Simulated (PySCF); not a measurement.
Constitutional and geometric isomers with formula CH5BN2. Isolated molecules, 0 K electronic values unless said otherwise. One relaxed conformer stands for each flexible species; it need not be the lowest. Strings in code marks are SMILES.

Quantity: electronic energy of isomers of CH5BN2 relative to `C=NBN` (C–N–B–N torsion -91°, N–B–N–H torsion -173°), in kcal/mol.

Level 1: B3LYP/3-21G // B3LYP-D3(BJ)/def2-TZVP (PySCF)
Level 2: BP86/6-31G* // B3LYP-D3(BJ)/def2-TZVP (PySCF)
Level 3: SVWN5/6-31G* // B3LYP-D3(BJ)/def2-TZVP (PySCF)
Level 4: HF/6-31G* // B3LYP-D3(BJ)/def2-TZVP (PySCF)

```
species                                                     level 1  level 2  level 3  level 4
----------------------------------------------------------  -------  -------  -------  -------
`N=BCN` (N–B–C–N torsion 0°, B–C–N–H torsion -58°)             25.3     25.5     24.6     28.2
`[H]/N=C(\B)N` (H–B–C–N torsion -122°, N–C–N–H torsion 7°)     59.4     46.6     46.9     51.0
`[H]/N=C/NB` (H–B–N–C torsion 0°, B–N–C–N torsion 0°)          25.7     18.3     18.4     17.4
`B=C(N)N` (N–C–N–H torsion -64°, N–C–N–H torsion -64°)         92.9     84.5     82.5     92.1
`B=NCN` (B–N–C–N torsion -12°, N–C–N–H torsion -177°)          35.5     30.6     28.9     33.1
```
